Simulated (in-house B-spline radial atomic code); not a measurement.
Ionising Hs3+ with different functionals

Computed with a B-spline radial code for spherical atoms: scalar-relativistic (spin-free X2C) Hamiltonian, Fermi nucleus of rms radius 5.96664 fm, spin-polarised at highest spin, spherical fractional occupations for the functionals, and exact exchange of hybrids averaged over the configuration. The ionisation energy is the difference of two self-consistent energies, [Rn] 5f14 6d4 7s1 → [Rn] 5f14 6d4, without Breit or QED terms; ε is the level of the shell that loses the electron (its least bound occupied spin orbital). There is no spin-orbit coupling in this Hamiltonian.

| method | rung | ΔSCF (eV) | -ε(7s) (eV) |
| --- | --- | --- | --- |
| PBE0 | global hybrid | 38.72 | 35.48 |
| B3LYP | global hybrid | 38.73 | 35.19 |
| TPSSh | global hybrid | 38.66 | 34.78 |
| BHandHLYP | global hybrid | 38.28 | 36.18 |
| r2SCAN0 | global hybrid | 38.86 | 35.85 |
| B97-1 | global hybrid | 38.43 | 35.05 |
| HSE06 | range-separated hybrid | 38.70 | 35.04 |
| wB97X | range-separated hybrid | 38.01 | 37.26 |
| CAM-B3LYP | range-separated hybrid | 38.60 | 36.65 |
| LC-wPBE | range-separated hybrid | 38.52 | 38.02 |

(1) Among the functionals, which spreads more, the ΔSCF values or the orbital energies?

(2) How do they compare with the NIST value?

## Answers

(1) The orbital energies: ΔSCF values span about 0.85 eV and the orbital energies 3.24 eV.

(2) NIST lists 37.7 eV ± 0.5 (semi-empirical, ground level to ground level). Errors run from +0.31 to +1.16 eV; wB97X is closest (+0.31 eV), though others lie within the uncertainty of it, and part of that can be cancellation, since the calculations leave out spin-orbit coupling, Breit-QED terms, multiplet and fine-structure energies.

Time and hardware: 10 timed runs behind this took 0.57 to 5.2 s of wall time each (median 1.2 s), on one thread (processor not recorded).
